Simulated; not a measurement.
```yaml
crystal:
  periodic: [false, false, false]
  atoms:
    - {symbol: Mo, position_ang: [0.001592, 0.000417, -0.296383]}
    - {symbol: C, position_ang: [-0.009072, -0.001791, 1.631059]}
    - {symbol: N, position_ang: [-0.015213, -0.003080, 2.722356]}
    - {symbol: H, position_ang: [-0.019511, -0.005026, 3.650214]}
    - {symbol: C, position_ang: [0.011972, 0.002295, -2.176171]}
    - {symbol: O, position_ang: [0.017847, 0.003298, -3.243576]}
    - {symbol: C, position_ang: [1.889410, -0.003230, -0.278314]}
    - {symbol: O, position_ang: [2.955921, -0.005274, -0.267871]}
    - {symbol: C, position_ang: [-1.886322, 0.004255, -0.299109]}
    - {symbol: O, position_ang: [-2.952881, 0.006478, -0.300403]}
    - {symbol: C, position_ang: [0.005315, 1.888306, -0.286063]}
    - {symbol: O, position_ang: [0.007419, 2.954846, -0.279650]}
    - {symbol: C, position_ang: [-0.002186, -1.887475, -0.290118]}
    - {symbol: O, position_ang: [-0.004291, -2.954029, -0.285989]}
basis:
  gaussian: {orbitals: def2-TZVPP, fitting: {mean_field: def2-universal-jkfit}}
magnetization: {spin_polarized: true, initial_magnetization: 2}
hamiltonian: {xc: {name: PBE}, dispersion: d3bjatm}
scf: {omitted_lower_state_checks: [starts]}
```

```sh
$ dft run in.yaml --threads 2 --pin off --events-out ev --progress --plain --max-ram 32768MiB --backend cuda --devices 0, --max-vram 18GiB
```

Shortened log:

```
Functional definition: PBE
1185 factors; integrals over basis functions are off by at most 1.2e0 eV
mean field evaluation 1: about -19782.1770 eV, gradient 7.2e1 eV
mean field evaluation 2: about -19756.0857 eV, gradient 1.0e2 eV
mean field evaluation 4: about -19801.1728 eV, gradient 1.4e1 eV
mean field evaluation 8: about -19801.2230 eV, gradient 1.0e1 eV
mean field evaluation 16: about -19801.9754 eV, gradient 2.2e0 eV
mean field evaluation 32: about -19802.0110 eV, gradient 1.7e-5 eV
mean field -19802.01104176 eV, -727.7104834995 hartree, gradient 7.0e-6 eV, S^2 2.002783; 0 other end points of the search recorded, 0 dependent functions left out
reference -19802.01110265 eV, -727.7104857372 hartree; 50, 48 occupied and 392, 394 virtual orbitals, 1185 factors
Total energy: -19802.63693766 eV, -727.7334847498 hartree
Checks for a lower state left out: starts
```

Run time 15 s (2 threads of AMD EPYC 7R13 on a shared host and a share (18 GiB) of an NVIDIA H100 80GB HBM3), peak host memory 0.95 GiB.

In the def2 sets Mo takes a core potential; there is no spin–orbit coupling.
